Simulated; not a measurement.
Computed with an electronic-structure code on PBE0-D4/def2-TZVP structures; ΔE is electronic, products minus reactants. CCSD(T)/CBS is the MP2 limit (def2-TZVPP, def2-QZVPP) plus CCSD(T) − MP2 in def2-TZVPP, frozen cores. This one scheme is used for every species. Functionals use def2-TZVPP. B3LYP here is the variant with VWN-RPA as its local correlation; programs differ in this. One conformer a species, not always the lowest.

Reaction (cleavage of the Si–P bond): `[SiH3]P[SiH3]` + `C=NC=N` → `C=N/C=N/[SiH3]` + `[SiH3]P`

Problem. Is it downhill or uphill in electronic energy at CCSD(T)/CBS, and by how much? (An estimate is asked.)

Solution. The calculation gave: Downhill: ΔE = -0.09 eV.

Problem. What do these levels give: PBE0-D4, B3LYP-D4, ωB97M-V, B2PLYP, r2SCAN, HF/def2-TZVPP, MP2/def2-TZVPP, SCS-MP2/def2-TZVPP, MP2/def2-QZVPP, SCS-MP2/def2-QZVPP, HF/CBS(def2), MP2/CBS(def2)? (An estimate is asked.)

Solution. The calculation gave: PBE0-D4 -0.02, B3LYP-D4 -0.15, ωB97M-V -0.14, B2PLYP -0.18, r2SCAN -0.10, HF/def2-TZVPP -0.29, MP2/def2-TZVPP -0.14, SCS-MP2/def2-TZVPP -0.18, MP2/def2-QZVPP -0.14, SCS-MP2/def2-QZVPP -0.17, HF/CBS(def2) -0.30, MP2/CBS(def2) -0.13 eV.

Largest T1 diagnostic among the species: 0.015.

The D4 term adds +0.04 eV with B3LYP and +0.02 eV with PBE0; it sums over pairs of atoms, weighted by their polarisabilities, and B3LYP, whose exchange is more repulsive, gets the larger term. In def2-TZVPP, CCSD(T) changes the Hartree–Fock value by +0.18 eV (the triples alone add +0.03 eV) and MP2 changes it by +0.15 eV.

Wall times of runs on species here (7 to 11 atoms): PBE0-D4/def2-TZVPP single point (4 runs), 2.1 to 5.5 s each on 2 to 4 threads; wB97M-V/def2-TZVPP single point (4 runs), 6.5 to 18 s each on 2 to 4 threads; MP2/def2-QZVPP single point (3 runs), 18 to 32 s each on 2 to 4 threads; PBE0-D4/def2-TZVP vibrational analysis (3 runs), 77 s to 3 min each on 2 threads. The processor was Arm Neoverse V1 (where recorded). Some hosts were shared, and the program was a development build.
